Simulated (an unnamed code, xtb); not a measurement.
One start, two levels: Al(Me)F (intended: SMILES [CH3][Al][F]), torsions set: F6-Al1-C2-H3 = 180 deg.

```xyz
6

Al     1.1029     0.8571     0.0874
C     -0.6633    -0.1136    -0.1146
H     -1.4809     0.5404    -0.4277
H     -0.9879    -0.6199     0.8002
H     -0.5402    -0.8785    -0.8891
F      2.5695     0.2145     0.5435
```
Charge 0, spin multiplicity 2.

With GFN2-xTB (xtb) the first stationary point (minimum) lies 0.17 kcal/mol below the start; the intended bonds are there; point group Cs.

Q: What does CAM-B3LYP/def2-TZVP, unrestricted in the unnamed code give from the same start?

A: The same connectivity: the first stationary point (minimum) lies 2.10 kcal/mol below the start; the intended bonds are there; point group C1 (close to Cs).
Bond lengths (Å): Al1–C2 1.962, Al1–F6 1.659, C2–H3 1.089, C2–H4 1.092, C2–H5 1.093; angles (°): C2–Al1–F6 116.0, Al1–C2–H3 113.0, Al1–C2–H4 109.0, Al1–C2–H5 109.0, H3–C2–H4 109.0, H3–C2–H5 108.8, H4–C2–H5 107.9. GFN2-xTB: This xTB method has no spin polarisation; the multiplicity only sets the occupations.
CAM-B3LYP: <S²> = 0.75. Bonds are judged by distance (1.2 times the sum of covalent radii, 1.32 for bridging hydrogen, 1.5 where pieces are held stiffly; atoms across a flat four-ring of two O, N, S or halogen bridges, and doubly bridged s-block atoms, are not joined).
